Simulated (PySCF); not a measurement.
Calibrating a computed proton affinity (−ΔH)

Energies: ωB97X-D3(BJ)/def2-TZVP (PySCF, density fitting, integration grid level 2) on PBE0-D3(BJ)/def2-SVP structures. Zero-point and thermal terms (298.15 K, 1 bar) come from unscaled PBE0-D3(BJ)/def2-SVP harmonic frequencies, with soft modes damped to free rotors in the entropy.

```
                           molecule  computed / kJ/mol  measured / kJ/mol
N-methylmethanimine, `C=NC` (C2H5N)                910                885
          ethanamine, `CCN` (C2H7N)                923                912
    pyridazine, `c1ccnnc1` (C4H4N2)                927                907
       dimethylamine, `CNC` (C2H7N)                938                930
   imidazole, `c1c[nH]cn1` (C3H4N2)                959                943
                  `C1CCNC1` (C4H9N)                959                  ?
   ethylenediamine, `NCCN` (C2H8N2)                965                952
           `CN(C)C(C)(C)C` (C6H15N)                990                980
```

Question: Fit a straight line to the complete rows and predict the measured value of pyrrolidine, `C1CCNC1` (C4H9N).

Answer: measured = -126.2 + 1.118·computed (7 points, rms 5 kJ/mol, correlation 0.987). At 959 this gives 946 kJ/mol; the measured value is 948 kJ/mol, so the fit is off by 2.

Measured values: NIST Chemistry WebBook, evaluated or the median of agreeing entries.

N-methylmethanimine: the gap is larger than usual, and may come from another state, site, conformer or species, from the functional or basis, or from an outlying measurement.

(pyrrolidine) Structures, frequencies and single points took 15 min of wall time on 1 thread of Arm Neoverse N1 (shared host), launched as `OMP_NUM_THREADS=1 python redox_run.py task.json out`.
